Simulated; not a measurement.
Consider the redistribution: `CC(C)[O][Zn][F]` + `CSBS` → `C[S][Zn][F]` + `CC(C)OBS`.

Program: an electronic-structure code. Geometries: PBE0-D4/def2-TZVP. ΔE: electronic, gas phase. CBS: MP2 limit from def2 TZ/QZ plus the TZ coupled-cluster correction, frozen cores. Functionals use def2-TZVPP. Scalar relativity is left out up to krypton. Each species was taken in one conformer, which may not be the lowest.

```tsv
level	ΔE (kJ/mol)	difference from CCSD(T)/CBS
PBE-D4	-92.4	7.5
ωB97M-V	-105.5	-5.6
B2PLYP	-101.5	-1.6
PBE0	-102.3	-2.4
HF/def2-TZVPP	-124.5	-24.6
CCSD/def2-TZVPP	-100.4	-0.5
CCSD(T)/def2-TZVPP	-95.8	4.1
MP2/def2-QZVPP	-95.6	4.3
MP2/CBS(def2)	-97.4	2.5
CCSD/CBS(def2)	-104.4	-4.5
CCSD(T)/CBS	-99.9	0
```

Largest T1 diagnostic among the species: 0.016.

The D4 term adds +4.4 kJ/mol with B3LYP and +1.9 kJ/mol with PBE0; it sums over pairs of atoms, weighted by their polarisabilities, and B3LYP, whose exchange is more repulsive, gets the larger term. In def2-TZVPP, CCSD(T) changes the Hartree–Fock value by +28.7 kJ/mol (the triples alone add +4.5 kJ/mol) and MP2 by +31.2 kJ/mol. From PBE to PBE0 (25 % exact exchange), in def2-TZVPP and without D4, ΔE moves by −7.5 kJ/mol.

B3LYP here is the variant with VWN-RPA as its local correlation; programs differ in this.

Wall-clock times of runs on species here (7 to 15 atoms): PBE-D4/def2-TZVPP single point (4 runs), 1.8 to 19 s each on 2 to 4 threads, plus one NVIDIA H100 GPU for 2 of the runs; PBE0-D4/def2-TZVP vibrational analysis (2 runs), 71 s to 3.9 min each on 2 to 4 threads. They ran on various AMD EPYC, Arm Neoverse and Intel Xeon processors. The hosts and some GPUs were shared, and the program was a development build.
